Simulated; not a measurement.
Values are calculated unless marked as measured or tabulated.
Neutral seaborgium, configuration [Rn] 5f14 6d(up 3.5, down 0.5) 7s2 (fractional occupations, a model configuration). Code: a radial shooting solver on a logarithmic mesh with Libxc functionals. Model: scalar-relativistic Kohn-Sham, SCAN, spin-polarised, spherical densities, finite nucleus; meta-GGA in the generalised Kohn-Sham scheme; Fermi nuclear charge, rms radius 5.97 fm (estimated from 0.836 A^(1/3) + 0.57 fm).

Local quantities along the radius. ELF = 1/(1 + alpha^2) is the electron localisation function; alpha = (tau - tau_W)/tau_unif compares the Pauli kinetic energy density with that of the uniform gas (summed over spins); r v_xc is r times the local exchange-correlation potential of spin up (hartree bohr, multiplicative part alone); s = |grad rho|/(2 (3 pi^2)^(1/3) rho^(4/3)) is the reduced gradient; -r V(r) is the screened charge that the Kohn-Sham potential of spin up presents (atomic units). tau is taken from the large components.

r (bohr)	ELF	alpha	r v_xc	s	-r V(r)
0.001427	0.999	0.02499	-0.2666	0.8354	104.9
0.001675	0.999	0.02907	-0.2913	0.7950	104.7
0.001965	0.999	0.03437	-0.3182	0.7629	104.4
0.002306	0.998	0.04143	-0.3472	0.7388	104.2
0.002706	0.997	0.05102	-0.3781	0.7223	103.8
0.00315	0.996	0.06360	-0.4091	0.7137	103.5
0.003697	0.993	0.08239	-0.4434	0.7119	103.0
0.004339	0.988	0.1100	-0.4796	0.7174	102.6
0.005091	0.977	0.1518	-0.5187	0.7297	102.0
0.005927	0.957	0.2126	-0.5615	0.7461	101.4
0.006956	0.911	0.3125	-0.6208	0.7651	100.7
0.008162	0.820	0.4691	-0.7072	0.7787	99.89
0.009579	0.669	0.7028	-0.5731	0.7730	98.76
0.01124	0.495	1.009	-0.5162	0.7287	97.58
0.01309	0.376	1.288	-0.7338	0.6378	96.60
0.01536	0.335	1.410	-0.6598	0.5015	95.09
0.01802	0.383	1.270	-0.5982	0.3715	93.40
0.02115	0.505	0.9910	-0.6633	0.2962	91.64
0.02462	0.637	0.7541	-1.021	0.2859	90.06
0.02889	0.730	0.6087	-1.022	0.3218	87.81
0.0339	0.750	0.5766	-1.107	0.3834	85.41
0.03979	0.690	0.6707	-1.154	0.4481	82.75
0.04669	0.539	0.9257	-0.7349	0.4789	79.39
0.05436	0.390	1.252	-1.183	0.4281	76.80
0.06379	0.354	1.350	-1.089	0.2950	73.23
0.07485	0.470	1.063	-1.034	0.2001	69.41
0.08784	0.634	0.7606	-1.544	0.2161	65.89
0.1023	0.699	0.6565	-1.591	0.2987	61.93
0.12	0.627	0.7713	-1.351	0.3982	57.35
0.1408	0.426	1.160	-1.637	0.4196	53.19
0.1653	0.331	1.422	-1.409	0.2810	48.36
0.1939	0.467	1.069	-1.325	0.1603	43.55
0.2258	0.654	0.7272	-1.917	0.2017	39.65
0.2649	0.707	0.6431	-1.946	0.3351	35.14
0.3109	0.589	0.8352	-0.9782	0.4862	29.97
0.3649	0.351	1.359	-1.605	0.5169	26.66
0.4248	0.306	1.507	-1.492	0.3275	22.94
0.4985	0.505	0.9891	-1.402	0.2101	19.16
0.585	0.646	0.7396	-1.863	0.2791	16.16
0.6865	0.612	0.7968	-1.596	0.3901	12.83
0.8056	0.510	0.9800	-1.423	0.4656	10.09
0.9378	0.458	1.088	-1.398	0.4946	8.045
1.101	0.473	1.056	-1.314	0.5256	6.238
1.291	0.500	0.9992	-1.268	0.5969	4.834
1.516	0.476	1.050	-1.205	0.6973	3.730
1.764	0.413	1.192	-1.204	0.7817	2.981
2.07	0.357	1.343	-1.158	0.8269	2.341
2.43	0.361	1.332	-1.036	0.8542	1.780
2.851	0.413	1.193	-0.9912	0.9513	1.423
3.346	0.425	1.163	-1.155	1.176	1.380
3.895	0.383	1.269	-0.8594	1.565	0.9664
4.571	0.246	1.753	-0.4294	2.257	0.4716
5.364	0.106	2.899	-0.4080	3.428	0.4220
6.295	0.028	5.890	-0.3274	5.548	0.3312
7.329	0.005	13.99	-0.2259	9.308	0.2268
8.6	0.001	42.43	-0.1311	17.18	0.1313
10.09	0.000	156.8	-0.06472	34.13	0.06474

On this mesh the ELF has minima near r = 0.015, 0.064, 0.17, 0.42, 2.1 bohr, which separate the shells, and maxima near 0.034 (0.75), 0.10 (0.70), 0.26 (0.71), 0.58 (0.65), 1.3 (0.50), 3.3 (0.43).

Timing: the run behind this took 0.77 s of wall time on one thread (processor not recorded).
